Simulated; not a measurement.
Reaction (redistribution): `[SiH3]C#C[SiH2]Cl` + `[CH3][AlH][CH2]CCl` → `[SiH3][AlH][CH2]CCl` + `CC#C[SiH2]Cl`

Program: an electronic-structure code. Geometries: PBE0-D4/def2-TZVP. ΔE: electronic, gas phase. CCSD(T)/CBS adds triple-zeta CCSD(T) − MP2 to the extrapolated MP2 energy (def2 sets, frozen cores). This one scheme is used for every species. DFT in def2-TZVPP. One conformer a species, not always the lowest.

```tsv
level	ΔE (kJ/mol)
ωB97M-V	48.1
CCSD/CBS(def2)	45.7
```

What does CCSD(T)/CBS give? (Best estimate.)

The program gave: +46.2 kJ/mol. The listed levels differ from it by 1.9, -0.5 kJ/mol.

Largest T1 diagnostic among the species: 0.012.

CCSD(T)/CBS has its own doubt, a few kJ/mol and more with outer-core shells, so smaller differences from it don't rank the levels.

Wall-clock time of a run on species here: PBE0-D4/def2-TZVP vibrational analysis, 5.9 min. It ran on 2 threads (processor not recorded). Development build of the program.
